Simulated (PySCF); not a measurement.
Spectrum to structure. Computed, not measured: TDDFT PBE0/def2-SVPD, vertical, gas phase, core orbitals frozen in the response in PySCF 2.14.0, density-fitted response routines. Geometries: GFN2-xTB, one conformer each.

```json
{"state": "S1", "E (eV)": "5.05", "f": "0.0058"}
{"state": "S2", "E (eV)": "6.42", "f": "0.050"}
{"state": "S3", "E (eV)": "6.69", "f": "0.041"}
{"state": "S4", "E (eV)": "6.72", "f": "0.068"}
{"state": "S5", "E (eV)": "7.02", "f": "0.224"}
{"state": "S6", "E (eV)": "7.11", "f": "0.096"}
{"state": "S7", "E (eV)": "7.20", "f": "0.215"}
{"state": "S8", "E (eV)": "7.37", "f": "0.028"}
```

Question: Which candidate is it? All have the formula C6H13P.
A. `CC(C)C1CPC1`
B. `C(CP(C)C=C)C`
C. `C/C=P\CC(C)C`
D. `CC(C)PC1CC1`
E. `[H]/P=C(\CC)C(C)C`

Answer: B. Its S1 lies at 5.05 eV; the nearest of the others has S1 at 4.78 eV. S1 is HOMO→LUMO (99%). Löwdin shares by element: HOMO phosphorus 60%, carbon 30% or more; LUMO carbon 67% or more, phosphorus 6%, hydrogen 6% or more (atoms not listed hold the other 22%). At the same level the other candidates give, for their lowest levels:
- `CC(C)PC1CC1`: 6.38 eV (f 0.043); 6.53 eV (f 0.089); 7.09 eV (f 0.035); 7.27 eV (f 0.044); 7.28 eV (f 0.057); T1 5.36 eV; HOMO -6.85, LUMO 0.59 eV
- `C/C=P\CC(C)C`: 4.59 eV (f 0.010); 5.36 eV (f 0.253); 6.11 eV (f 0.001); 6.29 eV (f 0.001); 6.71 eV (f 0.023); T1 2.72 eV; HOMO -6.84, LUMO -1.22 eV
- `[H]/P=C(\CC)C(C)C`: 4.78 eV (f 0.009); 5.12 eV (f 0.247); 6.07 eV (f 0.000); 6.26 eV (f 0.024); 6.52 eV (f 0.003); T1 2.66 eV; HOMO -6.80, LUMO -1.33 eV
- `CC(C)C1CPC1`: 5.81 eV (f 0.040); 6.08 eV (f 0.024); 6.72 eV (f 0.008); 6.83 eV (f 0.035); 7.10 eV (f 0.082); T1 4.71 eV; HOMO -6.64, LUMO 0.38 eV

The values belong to the conformer `[CH2:1]=[CH:2][P:3]([CH3:4])[CH2:5][CH2:6][CH3:7]`: C1–C2–P3–C4 -131°, C2–P3–C5–C6 -76°, P3–C5–C6–C7 -179°.
Triplets come from the Tamm–Dancoff approximation.

Timing: 5 timed runs behind this (TDDFT PBE0/def2-SVPD; inputs of 20 atoms) needed 48 s to 2.3 min of wall time each (median 62 s), on one thread of Arm Neoverse V1 (where recorded). Some hosts were shared with other jobs.
